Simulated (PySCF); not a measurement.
Vertical excitation energies

C₄H₃F₃N₂S.
Geometry (GFN2-xTB, Å), atoms numbered from 1 in this order:
```
atom  x, y, z in Å
N1     2.738   -0.156    0.303
C2     1.456    0.173    0.065
N3     0.454   -0.622    0.220
C4    -0.722    0.010   -0.036
C5    -1.993   -0.764    0.095
F6    -2.182   -1.242    1.333
F7    -2.040   -1.819   -0.732
F8    -3.067   -0.010   -0.190
C9    -0.640    1.315   -0.402
S10    1.011    1.813   -0.432
H11    2.939   -1.131    0.445
H12    3.471    0.441   -0.037
H13   -1.430    1.993   -0.649
```

Method: TDDFT B3LYP/def2-SVPD, vertical, gas phase, core orbitals frozen in the response (PySCF).

Q: What does the calculation give for the low-lying excited states?

A: 

```csv
state,E (eV),λ (nm),f,|μ| (D),"main configurations (H = HOMO, L = LUMO)"
S1,4.68,264.7,0.0016,0.30,H→L+1 (92%)
S2,5.04,245.8,0.108,2.38,H→L (90%)
S3,5.61,221.1,0.0009,0.20,H→L+2 (98%)
S4,5.85,212.0,0.0002,0.09,H-1→L (98%)
S5,6.05,204.8,0.013,0.77,"H→L+3 (70%), H-2→L (28%)"
S6,6.37,194.7,0.0055,0.48,H-2→L+1 (88%)
S7,6.43,192.9,0.0020,0.29,H→L+4 (91%)
S8,6.49,191.2,0.068,1.66,"H-1→L+1 (59%), H-2→L (21%), H→L+3 (8%)"
```

Triplets (Tamm–Dancoff): T1 3.49 eV, H→L (95%); T2 4.49 eV, H→L+1 (95%); T3 4.94 eV, H→L+3 (88%).

The lowest singlet lies at 4.68 eV (265 nm, ultraviolet) and is very weak; its leading configuration is HOMO→LUMO+1 (92%). The most intense listed level is S2 at 5.04 eV (246 nm, f = 0.108), 0.36 eV above S1. Löwdin shares by element: HOMO carbon 37% or more, nitrogen 34% (atoms not listed hold the other 29%); LUMO carbon 54% or more, sulfur 22% (atoms not listed hold the other 24%). The listed states span 1.80 eV, and the widest gap between neighbours is 0.56 eV (S2 to S3). Orbital energies (eV): HOMO-3 -9.69, HOMO-2 -8.33, HOMO-1 -8.23, HOMO -6.53, LUMO -1.08, LUMO+1 -0.71, LUMO+2 0.00. Weighted by f, the mean energy of these states is 5.65 eV. The window holds the lowest 8 singlets.

Timing: the TDDFT B3LYP/def2-SVPD run behind this (13 atoms in its input) took 55 s of wall time on one thread (processor not recorded).
